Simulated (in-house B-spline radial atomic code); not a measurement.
Atomic self-consistent-field run: Ge8+. Method: non-relativistic M06-2X, spin-polarised, spherical fractional occupations, point nucleus. Calculated with a radial B-spline atomic code at the basis-set limit.

Command:
```bash
python run_scf.py task.json out
```
Settings:
```
Z                32
configuration    [Ar] 3d6
hamiltonian      nr
method           m062x
spin_polarised   True
```

Output (hartree, bohr):
```
 radial grid: 44 intervals, B-splines of order 8, outer radius 7.931 bohr

 iter        energy (Eh)    residual
    1       -2053.418166    1.05e-01
    2       -2053.431633    5.06e-03
    3       -2053.431675    2.59e-03
    4       -2053.431687    1.36e-03
    5       -2053.431692    1.47e-04
    6       -2053.431692    1.72e-05
    7       -2053.431692    4.50e-06
    8       -2053.431692    4.32e-07
    9       -2053.431692    1.92e-08

 total energy                     -2053.43169
 kinetic                            2052.3118
 electron-nucleus                  -4754.5702
 Hartree                             722.1077
 exact exchange                      -38.7661
 exchange-correlation                -34.5148

 orbital      occ     eigenvalue          <r>       <r^2>       <1/r>     <1/r^2>       r_max
 1s up      1.000      -407.7516    0.0478996  0.00307333     31.4822     1994.14     0.03158
 1s down    1.000      -407.7524    0.0478986  0.00307315     31.4826     1994.17     0.03158
 2s up      1.000       -57.4835     0.214175    0.054004     6.90869      195.27      0.1797
 2s down    1.000       -57.2251     0.213282   0.0535336      6.9389     196.832      0.1794
 2p up      3.000       -51.9909     0.185388    0.042049     6.88899     64.7999      0.1424
 2p down    3.000       -51.7792     0.184418   0.0415571      6.9157      65.219      0.1422
 3s up      1.000       -12.8530     0.607449    0.422308     2.34124     33.8172      0.5403
 3s down    1.000       -12.5549     0.610403    0.426318     2.31794     32.8727      0.5409
 3p up      3.000       -11.0057     0.608877    0.430986     2.25477     11.0131      0.5304
 3p down    3.000       -10.6183     0.614973    0.439525     2.21946     10.6056      0.5323
 3d up      5.000        -7.7435      0.59967    0.431845     2.05741      5.4027      0.4652
 3d down    1.000        -6.8581      0.62655    0.474683     1.98491     5.07267      0.4784
```

Time taken, with all properties: 0.26 s on 1 thread of Intel(R) Xeon(R) Platinum 8488C, with other jobs on the host.

Caution: exact exchange at fractional occupations of open shells leaves self-interaction of up to several eV.
